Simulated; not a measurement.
Cs, configuration [Xe] 6s1. Calculated with a radial shooting solver on a logarithmic mesh with Libxc functionals: Dirac Kohn-Sham, RPBE, spin-unpolarised, spherical densities, finite nucleus; Fermi nuclear charge, rms radius 4.8041 fm.

Normalised radial functions P(r) = r R(r) (large component), r in bohr:

r	4p3/2	4d3/2	5p1/2
0.0009117	0.0008	0.0000	0.0012
0.001266	0.0015	0.0000	0.0018
0.001757	0.0029	0.0000	0.0028
0.002439	0.0054	0.0001	0.0043
0.003386	0.0100	0.0002	0.0068
0.0047	0.0184	0.0004	0.0108
0.006524	0.0333	0.0009	0.0176
0.009057	0.0589	0.0020	0.0284
0.01257	0.1015	0.0048	0.0455
0.01745	0.1681	0.0112	0.0709
0.02423	0.2631	0.0255	0.1052
0.03363	0.3794	0.0561	0.1445
0.04669	0.4825	0.1168	0.1746
0.06481	0.4965	0.2249	0.1675
0.08998	0.3175	0.3883	0.0891
0.1249	-0.0991	0.5738	-0.0670
0.1734	-0.5895	0.6713	-0.2275
0.2407	-0.7386	0.5072	-0.2374
0.3341	-0.2022	-0.0176	0.0019
0.4638	0.7572	-0.7254	0.3257
0.6439	1.3301	-1.1826	0.3596
0.8939	1.0878	-1.0930	-0.0510
1.241	0.4973	-0.6485	-0.5813
1.723	0.1248	-0.2482	-0.8082
2.391	0.0151	-0.0565	-0.6360
3.319	0.0007	-0.0066	-0.3143
4.608	0.0000	-0.0003	-0.0976
6.397	0.0000	0.0000	-0.0177
8.88	0.0000	0.0000	-0.0015
12.33	0.0000	0.0000	0.0000
17.11	0.0000	0.0000	0.0000
23.75	0.0000	0.0000	0.0000

4p3/2: eigenvalue -156.53 eV, 2 radial nodes at r = 0.117, 0.360 bohr, <r> = 0.748 bohr, 90 % of the charge inside 1.09 bohr. 4d3/2: eigenvalue -75.530 eV, 1 radial node at r = 0.331 bohr, <r> = 0.831 bohr, 90 % of the charge inside 1.26 bohr. 5p1/2: eigenvalue -14.652 eV, 3 radial nodes at r = 0.110, 0.334, 0.867 bohr, <r> = 2.02 bohr, 90 % of the charge inside 2.98 bohr.

Time and hardware: the run behind this took 0.16 s of wall time on one thread (processor not recorded).
